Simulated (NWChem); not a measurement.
System: AlH₄SF; SMILES of its parts S.[F][AlH2]

Parts of the log:

```
             Northwest Computational Chemistry Package (NWChem) 7.3.0
             --------------------------------------------------------

 CS  symmetry detected

                             Geometry "geometry" -> ""
                             -------------------------

 Output coordinates in angstroms (scale by  1.889725989 to convert to a.u.)

  No.       Tag          Charge          X              Y              Z
 ---- ---------------- ---------- -------------- -------------- --------------
    1 Al                  13.0000    -0.65776475    -0.92206103     0.00000000
    2 H                    1.0000    -1.40937402    -0.88046124     1.40032314
    3 H                    1.0000    -1.40937402    -0.88046124    -1.40032314
    4 F                    9.0000     0.87510373    -1.59918958     0.00000000
    5 S                   16.0000     0.09165701     1.57082370     0.00000000
    6 H                    1.0000     1.01362201     1.50362142     0.98313923
    7 H                    1.0000     1.01362201     1.50362142    -0.98313923

 Effective nuclear repulsion energy (a.u.)     140.8749011729

      Symmetry information
      --------------------

 Group name             Cs
 Group number              2
 Group order               2
 No. of unique centers     5

  xc_inp: hfexch multiplicative factor not found.

                                 NWChem DFT Module
                                 -----------------

 Summary of "ao basis" -> "ao basis" (spherical)
 ------------------------------------------------------------------------------
       Tag                 Description            Shells   Functions and Types
 ---------------- ------------------------------  ------  ---------------------
 Al                        def2-svpd                10       24   5s3p2d
 H                         def2-svpd                 4        8   2s2p
 F                         def2-svpd                 9       23   4s3p2d
 S                         def2-svpd                11       27   5s4p2d

      Symmetry analysis of basis
      --------------------------

        a'         68
        a"         38

            General Information
            -------------------
          SCF calculation type: DFT
          Wavefunction type:  closed shell.
          No. of atoms     :     7
          No. of electrons :    42
           Alpha electrons :    21
            Beta electrons :    21
          Charge           :     0
          Spin multiplicity:     1
          Use of symmetry is: on ; symmetry adaption is: on
          Maximum number of iterations: 150
          AO basis - number of functions:   106
                     number of shells:    46
          Convergence on energy requested:  1.00D-06
          Convergence on density requested:  1.00D-05
          Convergence on gradient requested:  5.00D-04

              XC Information
              --------------
                     Hartree-Fock (Exact) Exchange  1.000

      Superposition of Atomic Density Guess
      -------------------------------------

 Sum of atomic energies:        -740.43770501

      Non-variational initial energy
      ------------------------------

 Total energy =    -740.826970
 1-e energy   =   -1306.941760
 2-e energy   =     425.239889
 HOMO         =      -0.353940
 LUMO         =       0.029806

      Symmetry analysis of molecular orbitals - initial
      -------------------------------------------------

  Numbering of irreducible representations:

     1 a'          2 a"

  Orbital symmetries:

     1 a'          2 a'          3 a'          4 a'          5 a"
     6 a'          7 a'          8 a'          9 a'         10 a"
    11 a'         12 a'         13 a'         14 a'         15 a"
    16 a'         17 a"         18 a'         19 a'         20 a"
    21 a'         22 a'         23 a'         24 a'         25 a"
    26 a'         27 a"         28 a'         29 a'         30 a'
    31 a"

   convergence    iter        energy       DeltaE   RMS-Dens  Diis-err
 ---------------- ----- ----------------- --------- --------- ---------
 d= 0,ls=0.0,diis     1   -740.9475430035 -8.82D+02  6.22D-03  5.31D-01
 d= 0,ls=0.0,diis     2   -741.0024013876 -5.49D-02  1.94D-03  2.17D-01
 d= 0,ls=0.0,diis     3   -741.0200221468 -1.76D-02  9.41D-04  3.51D-03
 d= 0,ls=0.0,diis     4   -741.0210632350 -1.04D-03  2.02D-04  1.73D-04
 d= 0,ls=0.0,diis     5   -741.0211234484 -6.02D-05  6.42D-05  1.30D-05
  Resetting Diis
 d= 0,ls=0.0,diis     6   -741.0211290656 -5.62D-06  1.24D-05  4.20D-07
 d= 0,ls=0.0,diis     7   -741.0211292559 -1.90D-07  1.48D-06  1.20D-08

         Total DFT energy =     -741.021129255927
      One electron energy =    -1309.033725608355
           Coulomb energy =      481.844751265871
    Exchange-Corr. energy =      -54.707056086308
 Nuclear repulsion energy =      140.874901172865

 Numeric. integr. density =        0.000000000000

                  Occupations of the irreducible representations
                  ----------------------------------------------

                     irrep           alpha         beta
                     --------     --------     --------
                     a'               16.0         16.0
                     a"                5.0          5.0

                       DFT Final Molecular Orbital Analysis
                       ------------------------------------

 Vector   19  Occ=2.000000D+00  E=-5.075257D-01  Symmetry=a'
              MO Center= -5.5D-01,  2.6D-01, -8.9D-15, r^2= 4.1D+00
   Bfn.  Coefficient  Atom+Function         Bfn.  Coefficient  Atom+Function
  ----- ------------  ---------------      ----- ------------  ---------------
    76      0.306574  5 S  py                 3     -0.261961  1 Al s
    73      0.225912  5 S  py                75     -0.206808  5 S  px
    66      0.190840  5 S  s                 25     -0.189524  2 H  s
    33     -0.189524  3 H  s                  2     -0.168902  1 Al s
    72     -0.160019  5 S  px                45      0.136328  4 F  px

 Vector   20  Occ=2.000000D+00  E=-4.418455D-01  Symmetry=a'
              MO Center= -3.8D-01,  6.0D-01,  3.0D-16, r^2= 3.8D+00
   Bfn.  Coefficient  Atom+Function         Bfn.  Coefficient  Atom+Function
  ----- ------------  ---------------      ----- ------------  ---------------
    76      0.545646  5 S  py                73      0.365077  5 S  py
    70      0.205805  5 S  py                25      0.174749  2 H  s
    33      0.174749  3 H  s                  3      0.170764  1 Al s
     4      0.131170  1 Al s                 26      0.127339  2 H  s
    34      0.127339  3 H  s                  2      0.108146  1 Al s

 Vector   21  Occ=2.000000D+00  E=-4.154736D-01  Symmetry=a"
              MO Center= -1.2D+00, -8.7D-01,  9.5D-15, r^2= 2.7D+00
   Bfn.  Coefficient  Atom+Function         Bfn.  Coefficient  Atom+Function
  ----- ------------  ---------------      ----- ------------  ---------------
    25      0.309902  2 H  s                 33     -0.309902  3 H  s
    26      0.259504  2 H  s                 34     -0.259504  3 H  s
    11      0.229536  1 Al pz                14      0.149155  1 Al pz
     8     -0.145402  1 Al pz                47      0.110990  4 F  pz
    50     -0.085636  4 F  pz                18      0.080745  1 Al d  1

 Vector   22  Occ=0.000000D+00  E= 5.215858D-02  Symmetry=a'
              MO Center=  9.0D-01,  1.7D+00,  4.2D-17, r^2= 1.1D+01
   Bfn.  Coefficient  Atom+Function         Bfn.  Coefficient  Atom+Function
  ----- ------------  ---------------      ----- ------------  ---------------
     4      2.221140  1 Al s                  5     -2.034535  1 Al s
    68     -0.777151  5 S  s                 79     -0.594297  5 S  py
    78     -0.571668  5 S  px                92      0.415141  6 H  s
   100      0.415141  7 H  s                 67     -0.329866  5 S  s
    44     -0.317352  4 F  s                 66      0.288080  5 S  s

 Vector   23  Occ=0.000000D+00  E= 7.229976D-02  Symmetry=a'
              MO Center= -1.3D+00, -1.8D+00, -5.0D-16, r^2= 1.4D+01
   Bfn.  Coefficient  Atom+Function         Bfn.  Coefficient  Atom+Function
  ----- ------------  ---------------      ----- ------------  ---------------
     4      5.002688  1 Al s                  5     -4.472069  1 Al s
    68      1.312391  5 S  s                 44     -0.818436  4 F  s
    51      0.397025  4 F  px                26     -0.374865  2 H  s
    34     -0.374865  3 H  s                 78      0.342491  5 S  px
    92     -0.325262  6 H  s                100     -0.325262  7 H  s

 Vector   24  Occ=0.000000D+00  E= 8.717317D-02  Symmetry=a"
              MO Center=  2.3D-01,  2.1D+00,  5.0D-16, r^2= 1.2D+01
   Bfn.  Coefficient  Atom+Function         Bfn.  Coefficient  Atom+Function
  ----- ------------  ---------------      ----- ------------  ---------------
    80      1.896945  5 S  pz                14     -0.871197  1 Al pz
    92     -0.774624  6 H  s                100      0.774624  7 H  s
    21     -0.347076  1 Al d -1              89     -0.280278  5 S  d  1
    26      0.233494  2 H  s                 34     -0.233494  3 H  s
    87     -0.178075  5 S  d -1              77      0.115333  5 S  pz

     Multipole analysis of the density
     ---------------------------------

     L   x y z        total         alpha         beta         nuclear
     -   - - -        -----         -----         ----         -------
     0   0 0 0     -0.000000    -21.000000    -21.000000     42.000000

     1   1 0 0      0.365741      0.182871      0.182871      0.000000
     1   0 1 0      1.405681      0.702840      0.702840      0.000000
     1   0 0 1      0.000000      0.000000      0.000000      0.000000

     2   2 0 0    -26.325565    -46.514224    -46.514224     66.702884
     2   1 1 0      3.709272     -3.721612     -3.721612     11.152496
     2   1 0 1     -0.000000     -0.000000     -0.000000      0.000000
     2   0 2 0    -25.049571   -154.690986   -154.690986    284.332401
     2   0 1 1     -0.000000     -0.000000     -0.000000      0.000000
     2   0 0 2    -25.443402    -23.175876    -23.175876     20.908350

                                 NWChem DFT Module
                                 -----------------

      Symmetry analysis of basis
      --------------------------

        a'         68
        a"         38

            General Information
            -------------------
          SCF calculation type: DFT
          Wavefunction type:  spin polarized.
          No. of atoms     :     7
          No. of electrons :    41
           Alpha electrons :    21
            Beta electrons :    20
          Charge           :     1
          Spin multiplicity:     2
          Use of symmetry is: on ; symmetry adaption is: on
          Maximum number of iterations: 150
          AO basis - number of functions:   106
                     number of shells:    46
          Convergence on energy requested:  1.00D-06
          Convergence on density requested:  1.00D-05
          Convergence on gradient requested:  5.00D-04

              XC Information
              --------------
                     Hartree-Fock (Exact) Exchange  1.000

      Superposition of Atomic Density Guess
      -------------------------------------

 Sum of atomic energies:        -740.43770501

 Renormalizing density from      42.00 to     41

      Non-variational initial energy
      ------------------------------

 Total energy =    -729.717762
 1-e energy   =   -1275.824099
 2-e energy   =     405.231436
 HOMO         =      -0.593289
 LUMO         =      -0.197626

   Symmetry analysis of molecular orbitals - initial alpha
   -------------------------------------------------------

  Numbering of irreducible representations:

     1 a'          2 a"

  Orbital symmetries:

     1 a'          2 a'          3 a'          4 a'          5 a"
     6 a'          7 a'          8 a'          9 a'         10 a"
    11 a'         12 a'         13 a'         14 a'         15 a'
    16 a"         17 a"         18 a'         19 a'         20 a'
    21 a"         22 a'         23 a'         24 a"         25 a'
    26 a'         27 a"         28 a'         29 a"         30 a'
    31 a'

   Symmetry analysis of molecular orbitals - initial beta
   ------------------------------------------------------

  Numbering of irreducible representations:

     1 a'          2 a"

  Orbital symmetries:

     1 a'          2 a'          3 a'          4 a'          5 a"
     6 a'          7 a'          8 a'          9 a'         10 a"
    11 a'         12 a'         13 a'         14 a'         15 a'
    16 a"         17 a"         18 a'         19 a'         20 a'
    21 a"         22 a'         23 a'         24 a"         25 a'
    26 a'         27 a"         28 a'         29 a"         30 a'
    31 a'

   convergence    iter        energy       DeltaE   RMS-Dens  Diis-err
 ---------------- ----- ----------------- --------- --------- ---------
 d= 0,ls=0.0,diis     1   -740.4165029576 -8.81D+02  7.80D-03  5.30D-01
                                                     7.08D-03  4.83D-01
 d= 0,ls=0.0,diis     2   -740.5697608651 -1.53D-01  2.14D-03  2.20D-01
                                                     2.06D-03  2.11D-01
 d= 0,ls=0.0,diis     3   -740.6418546026 -7.21D-02  7.94D-04  5.37D-03
                                                     5.76D-04  4.16D-03
 d= 0,ls=0.0,diis     4   -740.6461610310 -4.31D-03  5.24D-04  8.11D-04
                                                     4.45D-04  5.44D-04
 d= 0,ls=0.0,diis     5   -740.6475170496 -1.36D-03  1.92D-04  1.05D-04
                                                     2.97D-04  1.05D-04
  Resetting Diis
 d= 0,ls=0.0,diis     6   -740.6477776091 -2.61D-04  7.08D-05  1.18D-05
                                                     1.40D-04  1.32D-05
 d= 0,ls=0.0,diis     7   -740.6478118740 -3.43D-05  9.22D-06  7.07D-07
                                                     1.16D-05  9.52D-07
 d= 0,ls=0.0,diis     8   -740.6478131212 -1.25D-06  8.81D-06  2.78D-07
                                                     1.19D-05  2.72D-07
 d= 0,ls=0.0,diis     9   -740.6478137405 -6.19D-07  2.32D-06  1.63D-08
                                                     3.68D-06  5.76D-08

         Total DFT energy =     -740.647813740541
      One electron energy =    -1299.826963519962
           Coulomb energy =      472.714101632802
    Exchange-Corr. energy =      -54.409853026245
 Nuclear repulsion energy =      140.874901172865

 Numeric. integr. density =        0.000000000000

                  Occupations of the irreducible representations
                  ----------------------------------------------

                     irrep           alpha         beta
                     --------     --------     --------
                     a'               16.0         16.0
                     a"                5.0          4.0

                    DFT Final Alpha Molecular Orbital Analysis
                    ------------------------------------------

 Vector   19  Occ=1.000000D+00  E=-7.839165D-01  Symmetry=a"
              MO Center= -1.3D-01, -1.2D+00,  1.5D-14, r^2= 2.8D+00
   Bfn.  Coefficient  Atom+Function         Bfn.  Coefficient  Atom+Function
  ----- ------------  ---------------      ----- ------------  ---------------
    47      0.483732  4 F  pz                50     -0.342856  4 F  pz
    25      0.277974  2 H  s                 33     -0.277974  3 H  s
    26      0.180008  2 H  s                 34     -0.180008  3 H  s
    11      0.117132  1 Al pz                18      0.086701  1 Al d  1
     8     -0.071181  1 Al pz                53     -0.066224  4 F  pz

[...]
```

Level: Hartree-Fock/def2-SVPD, vertical spin-unrestricted ions. Coordinates come from a B3LYP/6-31G* (spherical d) optimisation.

Problem. Write an input that gives this output.

Solution. One answer among several that fit: the input that was run:
```
start job
memory heap 200 mb stack 900 mb global 1100 mb
geometry units angstroms noautoz
  Al    -0.684044    -0.968157     0.016336
  H     -1.544652    -0.927165     1.352475
  H     -1.320914    -0.909648    -1.439166
  F      0.836864    -1.661862     0.133814
  S      0.088489     1.516388     0.095936
  H      0.927085     1.431455     1.149816
  H      1.086302     1.446910    -0.809946
end
basis spherical
  Al library def2-svpd
  H library def2-svpd
  F library def2-svpd
  S library def2-svpd
end
dft
  xc hfexch
  iterations 150
  vectors input atomic output neutral.movecs
end
task dft energy
charge 1
dft
  odft
  mult 2
  vectors input atomic output cation.movecs
end
task dft energy
charge -1
dft
  odft
  mult 2
  vectors input atomic output anion.movecs
end
task dft energy
```
